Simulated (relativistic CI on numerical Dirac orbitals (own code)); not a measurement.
## Po XXVIII: what numerical and physical settings do to a radial Dirac CI calculation

Reference input:

```
atom Po  Z=84  charge=27  electrons=57
nucleus A=209  rms_radius_fm=5.5628
hamiltonian dirac-coulomb  breit=on  qed=on  c_scale=1
orbitals kli  potential=per-configuration
slater_scale 1
correlation none
mixing on
grid step=0.0125 r_max=7.2
scf mixing=0.4 start=green max_iterations=150 tolerance=2e-08 node_fill=0.05
configurations
  [Kr] 4d10 4f11
  [Kr] 4d10 4f10 5s
  [Kr] 4d10 4f9 5s2
end
```

Computed lowest total energy -21856.50939 Ha, first excitation 32794.6 cm⁻¹, 34 SCF steps. Runs with settings changed; * marks those that are bad on purpose (the QED terms keep the true α when c is scaled):

```tsv
Changed	Outcome	Lowest level	ΔE (Ha)	First excitation (cm⁻¹)	SCF steps	Message
node fill of the KLI weights 0.5, iteration limit 30	converged	4f11 4I°_15/2	0.0022	32509.0	34	
node fill of the KLI weights 0.5, iteration limit 30, speed of light × 0.8	converged	4f11 4I°_15/2	-1240	31100.7	36	
SCF mixing 0.9	converged	4f11 4I°_15/2	-1.18e-08	32794.6	27	
Slater scale -1 *	converged	4f11 2F°_5/2	-0.202	6802.9	34	
node fill of the KLI weights 50 *	converged	4f11 4I°_15/2	0.917	31367.3	37
```
